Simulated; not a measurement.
Task: Po43+, configuration [Kr] 4d5. All-electron calculation, scalar-relativistic Kohn-Sham, LDA (Slater exchange, VWN5 correlation), spin-polarised, spherical densities, finite nucleus; open shells are filled with parallel spins first (spin-orbit coupling, left out, can overturn this in heavy ions); Fermi nuclear charge, rms radius 5.5628 fm. Program: a radial shooting solver on a logarithmic mesh with Libxc functionals. Some entries of the table are withheld. Estimate them.

orbital,occ.,eigenvalue (hartree),r(max) (bohr)
1s up,1,-3496.458,0.009489
1s down,1,-3496.447,0.009489
2s up,1,-691.7505,0.05530
2s down,1,-691.5162,0.05529
2p up,3,-601.3839,0.04624
2p down,3,-601.1822,0.04623
3s up,1,-222.0330,0.1554
3s down,1,-221.8724,0.1554
3p up,3,-196.1946,0.1557
3p down,3,-196.0232,0.1557
3d up,5,-171.0973,0.1266
3d down,5,-170.8816,0.1267
4s up,1,(1),0.3338
4s down,1,(2),0.3336
4p up,3,-89.72357,0.3473
4p down,3,-89.19276,0.3472
4d up,5,-79.85345,(3)
4d down,0,-79.32071,(4)

Result: 
(1) 4s up eigenvalue (hartree): -99.13752
(2) 4s down eigenvalue (hartree): -98.59734
(3) 4d up r(max) (bohr): 0.3419
(4) 4d down r(max) (bohr): 0.3418

The calculation behind this took 0.16 s (wall time) on one thread (processor not recorded).
